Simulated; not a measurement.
Reaction (formal exchange of groups at the Si–O bond): `[CH3][In]([NH2])[O][SiH3]` + `CC=C=N` → `N=C=C[SiH3]` + `C[O][In]([CH3])[NH2]`

Calculated with an electronic-structure code (gas phase, PBE0-D4/def2-TZVP geometries, no zero-point term in ΔE). CCSD(T)/CBS is the MP2 limit (def2-TZVPP, def2-QZVPP) plus CCSD(T) − MP2 in def2-TZVPP, frozen cores. DFT in def2-TZVPP. def2 core potentials past Kr. For In outer-core shells are correlated without core-valence functions, which leaves a few kJ/mol of doubt a bond. Each species was taken in one conformer, which may not be the lowest.

```
             level  ΔE (kcal/mol)
              BLYP           33.1
SCS-MP2/def2-TZVPP           37.1
```

What does CCSD(T)/CBS give? (Estimate.)

The calculation gave: +36.5 kcal/mol. The listed levels differ from it by -3.4, 0.6 kcal/mol.

Largest T1 diagnostic among the species: 0.015.

From BLYP to BHLYP (50 % exact exchange), in def2-TZVPP and without D4, ΔE moves by +3.8 kcal/mol. In def2-TZVPP, CCSD(T) changes the Hartree–Fock value by −2.3 kcal/mol (the triples alone add −0.7 kcal/mol) and MP2 changes it by −1.6 kcal/mol. Leaving LDA and LC-ωPBE aside and taking each functional with its dispersion term where it has one, the values, not all of them listed here, spread over 5.7 kcal/mol, from revPBE-D4 to BHLYP-D4.

CCSD(T)/CBS has its own doubt, a few kJ/mol and more with outer-core shells, so smaller differences from it don't rank the levels.

Wall-clock times of runs on species here (9 to 13 atoms): revPBE-D4/def2-TZVPP single point (4 runs), 1.6 to 12 s each on 2 threads, plus one NVIDIA H100 GPU for 2 of the runs; PBE0-D4/def2-TZVP vibrational analysis (4 runs), 72 s to 2.6 min each on 2 threads, plus one NVIDIA H100 GPU for 2 of the runs. They ran on AMD EPYC 7R13 or Arm Neoverse V1. The hosts and some GPUs were shared, and the program was a development build.
